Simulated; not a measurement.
Rg I, 111 electrons, occupied as [Rn] 5f14 6d10 7s1 (a chosen configuration; the ground configuration is not known).

Method: Dirac Kohn-Sham, PBE, spin-unpolarised, spherical densities, finite nucleus; Fermi nuclear charge, rms radius 6.05 fm (estimated from 0.836 A^(1/3) + 0.57 fm); computed with a radial shooting solver on a logarithmic mesh with Libxc functionals.

Energy parts (Ry):
part                        energy
total                  -92394.7835
kinetic                130514.5949
electron-nucleus      -254626.7086
Hartree                 33098.0642
exchange-correlation    -1380.7339

Orbitals (lengths in bohr, moments of r in powers of bohr; r(90%) holds 90 % of the orbital's charge):
orbital  occ.  eigenvalue (Ry)       <r>  r(90%)
1s1/2       2        -13723.08  0.009997  0.0190
2s1/2       2        -2774.926   0.04099  0.0662
2p1/2       2        -2704.323   0.03187  0.0559
2p3/2       4        -1947.368   0.04508  0.0735
3s1/2       2        -740.8333    0.1085   0.162
3p1/2       2        -705.8757    0.1003   0.154
3p3/2       4        -523.3300    0.1239   0.186
3d3/2       4        -467.9970    0.1056   0.165
3d5/2       6        -436.4317    0.1120   0.173
4s1/2       2        -209.8741    0.2330   0.334
4p1/2       2        -192.7281    0.2284   0.332
4p3/2       4        -140.9480    0.2715   0.391
4d3/2       4        -114.1294    0.2630   0.388
4d5/2       6        -105.6807    0.2745   0.404
4f5/2       6        -70.46337    0.2539   0.387
4f7/2       8        -67.98854    0.2593   0.394
5s1/2       2        -53.42941    0.4622   0.651
5p1/2       2        -45.79818    0.4700   0.667
5p3/2       4        -31.11706    0.5552   0.786
5d3/2       4        -19.96609    0.5888   0.849
5d5/2       6        -17.87558    0.6146   0.886
5f5/2       6         -4.81530    0.7233    1.09
5f7/2       8         -4.38732    0.7411    1.12
6s1/2       2         -9.16779    0.9544    1.34
6p1/2       2         -6.47331     1.023    1.46
6p3/2       4         -3.53940     1.266    1.82
6d3/2       4         -0.60043     1.761    2.70
6d5/2       6         -0.40025     1.944    3.03
7s1/2       1         -0.61672     2.577    3.81

The highest occupied level is 6d5/2 at -5.446 eV. The electron density at the nucleus is 3.199e+07 e/bohr^3. Summed over all electrons, <r^2> = 78.87 bohr^2, which gives a Langevin (diamagnetic) susceptibility term of -62.5 x 10^-6 cm^3/mol.

Run time: the run behind this needed 0.2 s (wall time) on one thread of AMD EPYC 7R43. The host was shared, so the time is rough.
